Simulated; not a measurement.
Starting geometry of a relaxation: F3Ge (intended: SMILES [F][Ge]([F])[F]), all coordinates scaled by 0.88.

```xyz
4

F     -0.9248    -1.0818    -0.1741
Ge     0.0096     0.0039     0.5522
F      1.3929    -0.2682    -0.1925
F     -0.4777     1.3461    -0.1857
```
Charge 0, spin multiplicity 2.

### Question
Where does a relaxation with B3LYP (VWN5)/def2-TZVP, unrestricted as run take it?

### Answer
After 7 energy evaluations the energy has fallen by 109.6 kJ/mol and the intended bonds are there. The end point (C3v): minimum.

Final geometry:
```xyz
4

F     -1.0466    -1.2191    -0.1520
Ge     0.0038     0.0019     0.4938
F      1.5766    -0.2968    -0.1754
F     -0.5338     1.5139    -0.1664
```

At the end point <S²> = 0.75. Bonds are judged by distance (1.2 times the sum of covalent radii, 1.32 for bridging hydrogen, 1.5 where pieces are held stiffly; atoms across a flat four-ring of two O, N, S or halogen bridges, and doubly bridged s-block atoms, are not joined).
